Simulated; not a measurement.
The numbers below are computed, except where a source is named.
Problem. Valence configurations of Cf IV (all share [Rn]). Code: a radial shooting solver on a logarithmic mesh with Libxc functionals. Model: Dirac Kohn-Sham, LDA (Slater exchange, Perdew-Wang correlation), spin-unpolarised, spherical densities, point nucleus; open shells fill j = l - 1/2 first. Order these by energy: 5f7 7s2; 5f9; 5f8.5 7s0.5; 5f8 6d0.5 7s0.5; 5f8.5 7p0.5; 5f8.5 6d0.5; 5f8 7p1; 5f7 6d2; 5f6 7s1 7p2; 5f8 7s1.

Solution. From the lowest, in eV above it: 5f9 0.000; 5f8.5 6d0.5 4.132; 5f8.5 7s0.5 4.374; 5f8.5 7p0.5 7.079; 5f8 6d0.5 7s0.5 9.311; 5f8 7s1 9.790; 5f8 7p1 15.370; 5f7 6d2 20.599; 5f7 7s2 24.119; 5f6 7s1 7p2 56.241. NIST lists [Rn] 5f9 as the ground configuration; this level of theory agrees among the configurations tried. The energies are those of spherical spin-averaged densities, not of single terms.

Run times: 10 timed runs behind this took 0.19 to 0.2 s of wall time each (median 0.19 s), on one thread (processor not recorded).
